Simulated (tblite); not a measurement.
C₆H₈Se.
SMILES with atom numbers: `[SeH:1][C@@H:2]1[CH2:3][C@:4]12[CH:5]=[CH:6][CH2:7]2` (hydrogens: H8 on Se1; H9 on C2; H10, H11 on C3; H12 on C5; H13 on C6; H14, H15 on C7)

Computed with GFN2-xTB (tblite), gas phase: L-BFGS steps from a force-field or distance-geometry start until the largest atomic force falls under 0.01 eV/Å.

Step 5: E = -544.3448 eV
```
atom  x, y, z in Å  |  force x, y, z in eV/Å
Se1     2.1838   -1.4098   -1.0899    0.209  -0.287   0.112
C2      1.3766   -0.4556    0.3865    0.191   0.184   0.002
C3      0.2732   -1.1428    1.1099   -0.355  -0.230   0.171
C4     -0.0296    0.0018    0.2094    0.123   0.104  -0.175
C5     -1.0022   -0.0621   -0.9043   -0.237   0.125   0.226
C6     -1.7045    0.9732   -0.4301    0.247  -0.068  -0.066
C7     -0.7362    1.2565    0.6920   -0.082   0.063   0.021
H8      2.5263   -0.2143   -1.7893    0.089   0.256  -0.239
H9      2.0552    0.1433    0.9924    0.009  -0.064  -0.263
H10    -0.0731   -2.0952    0.7496    0.103  -0.319   0.149
H11     0.1517   -0.9568    2.1632    0.113  -0.237   0.173
H12    -1.1159   -0.7861   -1.6844   -0.043   0.016  -0.165
H13    -2.6275    1.4489   -0.6774   -0.117   0.101  -0.181
H14    -0.1703    2.1792    0.6097    0.001   0.094  -0.015
H15    -1.1121    1.1279    1.6983   -0.252   0.263   0.250
```

Step 6: E = -544.3786 eV
```
atom  x, y, z in Å  |  force x, y, z in eV/Å
Se1     2.2082   -1.4117   -1.0819    0.151  -0.139  -0.001
C2      1.3697   -0.4513    0.3751    0.269  -0.094   0.205
C3      0.2770   -1.1561    1.1154   -0.342  -0.092   0.090
C4     -0.0343   -0.0044    0.2188   -0.048   0.146  -0.209
C5     -1.0011   -0.0574   -0.9004   -0.311  -0.003   0.080
C6     -1.7006    0.9844   -0.4388    0.050  -0.033   0.045
C7     -0.7374    1.2592    0.6943   -0.195   0.057  -0.031
H8      2.5296   -0.2101   -1.8011    0.052   0.113  -0.158
H9      2.0631    0.1364    0.9710   -0.024   0.024  -0.156
H10    -0.0690   -2.1183    0.7696    0.159  -0.152   0.072
H11     0.1500   -0.9801    2.1730    0.197  -0.166   0.066
H12    -1.1213   -0.7769   -1.6880    0.004   0.062  -0.081
H13    -2.6375    1.4513   -0.6886    0.181   0.016  -0.116
H14    -0.1824    2.1853    0.6176    0.161   0.141  -0.097
H15    -1.1185    1.1578    1.6998   -0.305   0.121   0.290
```

**Question.** Estimate the geometry and energy of step 7. (The exact step hangs on the optimiser's Hessian estimate; all steps are aligned on step 6, rigid shifts and turns removed.)

**Answer.** E = -544.3963 eV, largest force 0.365 eV/Å
```
atom  x, y, z in Å  |  force x, y, z in eV/Å
Se1     2.2246   -1.4145   -1.0776    0.111  -0.002  -0.062
C2      1.3680   -0.4519    0.3720    0.138  -0.248   0.230
C3      0.2746   -1.1633    1.1186   -0.224   0.015   0.003
C4     -0.0371   -0.0064    0.2214   -0.099   0.082  -0.102
C5     -1.0051   -0.0557   -0.8975   -0.241  -0.084  -0.008
C6     -1.6987    0.9908   -0.4430   -0.080   0.006   0.110
C7     -0.7410    1.2621    0.6962   -0.174   0.082   0.008
H8      2.5322   -0.2063   -1.8102    0.021  -0.010  -0.082
H9      2.0678    0.1336    0.9569   -0.016   0.083  -0.054
H10    -0.0641   -2.1342    0.7819    0.170  -0.033   0.026
H11     0.1524   -0.9961    2.1800    0.210  -0.112  -0.001
H12    -1.1243   -0.7705   -1.6914    0.013   0.078  -0.038
H13    -2.6398    1.4530   -0.6969    0.263   0.009  -0.088
H14    -0.1867    2.1907    0.6204    0.174   0.083  -0.119
H15    -1.1272    1.1767    1.7047   -0.268   0.052   0.176
```

The energy changes by -0.0177 eV. The first-order estimate −F·Δx gives -0.0239 eV and the mean of the old and new forces, exact on a quadratic surface, -0.0178 eV. The step makes an angle of 60° with the force vector and moves no atom by more than 0.021 Å.

What follows is the cost of the whole relaxation. On an Arm Neoverse N1 with one thread, no GPU, on a shared host, this took 0.8 s of wall time.
